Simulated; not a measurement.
Reactions of `FCOCS`.

Gas-phase electronic energies from the program, PBE0-D4/def2-TZVP geometries. CCSD(T)/CBS is the MP2 limit (def2-TZVPP, def2-QZVPP) plus CCSD(T) − MP2 in def2-TZVPP, frozen cores. This one scheme is used for every species. DFT in def2-TZVPP. Elements past krypton have def2 core potentials. For Ge, Sn outer-core shells are correlated without core-valence functions, which leaves a few kJ/mol of doubt a bond. Scalar relativity is left out up to krypton. Each species was taken in one conformer, which may not be the lowest.

```json
{"reaction": "`FCOCS` + `CCO` → `CCOCF` + `OCS`", "ωB97M-V (eV)": "-0.03", "ωB97X-V (eV)": "-0.03", "PBE-D4 (eV)": "-0.03", "MP2/CBS(def2) (eV)": "-0.04"}
{"reaction": "`FCOCS` + `[CH3][SnH3]` → `SC[CH2][SnH3]` + `OCF`", "ωB97M-V (eV)": "-0.27", "ωB97X-V (eV)": "-0.25", "PBE-D4 (eV)": "-0.28", "MP2/CBS(def2) (eV)": "-0.41"}
{"reaction": "`FCOCS` + `[NH2][GeH3]` → `[NH2][GeH2][CH2]F` + `OCS`", "ωB97M-V (eV)": "-0.04", "ωB97X-V (eV)": "-0.01", "PBE-D4 (eV)": "-0.05", "MP2/CBS(def2) (eV)": "-0.13"}
{"reaction": "`FCOCS` + H–F → `FCS` + `OCF`", "ωB97M-V (eV)": "0.00", "ωB97X-V (eV)": "0.00", "PBE-D4 (eV)": "-0.01", "MP2/CBS(def2) (eV)": "0.15"}
{"reaction": "`FCOCS` + H–F → `FCOCF` + H₂S", "ωB97M-V (eV)": "-0.04", "ωB97X-V (eV)": "-0.07", "PBE-D4 (eV)": "0.02", "MP2/CBS(def2) (eV)": "0.18"}
```

Problem. Give the CCSD(T)/CBS values in the same order. (Estimate.)

Solution. Computed: -0.03, -0.35, -0.09, 0.10, 0.07 eV.

Largest T1 diagnostic: 0.012, for `[CH3][SnH3]`.

Wall-clock times of runs on species here (2 to 12 atoms): PBE-D4/def2-TZVPP single point (13 runs), 0.2 to 3.5 s each; B97M-V/def2-TZVPP single point (12 runs), 0.45 to 8 s each; MP2/def2-QZVPP single point (11 runs), 4.3 to 40 s each; PBE0-D4/def2-TZVP vibrational analysis (12 runs), 1.2 s to 1.9 min each. They ran on 2 to 4 threads of various Arm Neoverse and Intel Xeon processors (where recorded). Some hosts were shared with other jobs. The program was a development build.
